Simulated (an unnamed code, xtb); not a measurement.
One start relaxed at several levels (xtb for GFN2-xTB, else the unnamed code in def2-TZVP; the unnamed code runs restricted): H10Si5 (intended: SMILES [SiH2]1[SiH2][SiH2][SiH2][SiH2]1), flat 2D drawing taken as the geometry.

```xyz
15

Si    -0.1002     1.3971    -1.2823
Si    -1.7459     0.7428     0.0768
Si    -0.9789    -0.9379     1.3298
Si     1.1410    -1.3225     0.7451
Si     1.6840     0.1205    -0.8693
H     -1.0920     2.3703    -1.7624
H      0.7762     2.0313    -2.2777
H     -2.9897     0.5344     0.8323
H     -2.5112     1.8061    -0.5904
H     -0.7557    -2.0400     2.2768
H     -2.3282    -0.9151     1.9128
H      2.5226    -1.7951     0.5748
H      1.0722    -2.3717     1.7726
H      2.3148     0.9305    -1.9215
H      2.9908    -0.5507    -0.8173
```
Charge 0, spin multiplicity 1.

Saddle points are followed down their imaginary modes. Bonds are judged by distance (1.2 times the sum of covalent radii, 1.32 for bridging hydrogen, 1.5 where pieces are held stiffly; atoms across a flat four-ring of two O, N, S or halogen bridges, and doubly bridged s-block atoms, are not joined).

```json
[
 {"level": "GFN2-xTB", "first stationary point": "minimum", "lowering from it (kcal/mol)": "0.0", "final structure": "same bonds", "point group": "C2v", "Si–Si bonds (Å)": "2.336", "Si–H bonds (Å)": "1.468", "lowest mode (cm⁻¹)": "29", "rough cost (core-s, shared machine)": "-"},
 {"level": "PBE", "first stationary point": "very flat minimum (lowest mode 3 cm⁻¹; its symmetry is not resolved)", "lowering from it (kcal/mol)": "0.0", "final structure": "same bonds", "point group": "C2", "Si–Si bonds (Å)": "2.353 to 2.367", "Si–H bonds (Å)": "1.498 to 1.500", "lowest mode (cm⁻¹)": "3", "rough cost (core-s, shared machine)": "1000"},
 {"level": "PBE0", "first stationary point": "still flat, but broken into three pieces (Si2H4 + Si2H4 + SiH2); saddle of order 4, 148i, 146i, 77i, 50i cm⁻¹ (smaller imaginary values count as noise)", "lowering from it (kcal/mol)": "153.4", "final structure": "[SiH3][SiH]1[SiH2][SiH2][SiH2]1", "point group": "Cs", "Si–Si bonds (Å)": "2.337 to 2.358", "Si–H bonds (Å)": "1.487 to 1.494", "lowest mode (cm⁻¹)": "54", "rough cost (core-s, shared machine)": "5000"}
]
```

GFN2-xTB, PBE: The run left the plane of its flat start without a push: numerical noise or an electronic solution of lower symmetry broke it.
PBE0: Another start of this set ends 8.66 kcal/mol lower at this level (the intended structure, SMILES [SiH2]1[SiH2][SiH2][SiH2][SiH2]1; C2).
